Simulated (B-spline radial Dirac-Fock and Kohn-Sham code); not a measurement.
# Bh: input and output of one calculation

ΔSCF core binding energies without Breit or QED terms, calculated with a radial finite-basis atomic code.

Input (task.json):

```json
{"items": [{"Z": 107, "q": 0, "cfg": [[1, 0, 2], [2, 0, 2], [2, 1, 6], [3, 0, 2], [3, 1, 6], [3, 2, 10], [4, 0, 2], [4, 1, 6], [4, 2, 10], [4, 3, 14], [5, 0, 2], [5, 1, 6], [5, 2, 10], [5, 3, 14], [6, 0, 2], [6, 1, 6], [6, 2, 5], [7, 0, 2]], "A": 270, "rrms": 5.9733, "do": "settings", "holes": ["K", "L3", "M5"],
  "settings": [{"rel": "dirac", "method": "hf", "nuc": "fermi", "radius_factor": 1.0, "rmax": 45.0, "h": 0.3, "order": 8, "points": 10, "c_factor": 1.0, "maxit": 60, "damp": 0.5, "ndamp": 3, "tol": 1e-08}]}]}
```

Command: `python xray2_run.py task.json out`

Ground-state iterations:

```
iter   energy (Ha)        error
   1   -41764.05463060  7.19e+00
   2   -41768.54082827  4.49e-01
   3   -41769.89648949  1.38e-01
   4   -41769.92400883  5.96e-02
   5   -41769.92715601  1.07e-02
   6   -41769.92743502  1.76e-03
   7   -41769.92744945  3.33e-04
   8   -41769.92745064  6.78e-05
   9   -41769.92745077  2.97e-05
  10   -41769.92745079  2.96e-06
  11   -41769.92745079  8.10e-07
```

The ground state converged in 11 iterations, with total energy -41769.92745 Ha, virial ratio 1.73570 and highest orbital energy -7.86 eV. ΔSCF binding energies: K (1s) 170115.0 eV, L3 (2p3/2) 24553.4 eV, M5 (3d5/2) 5453.1 eV.
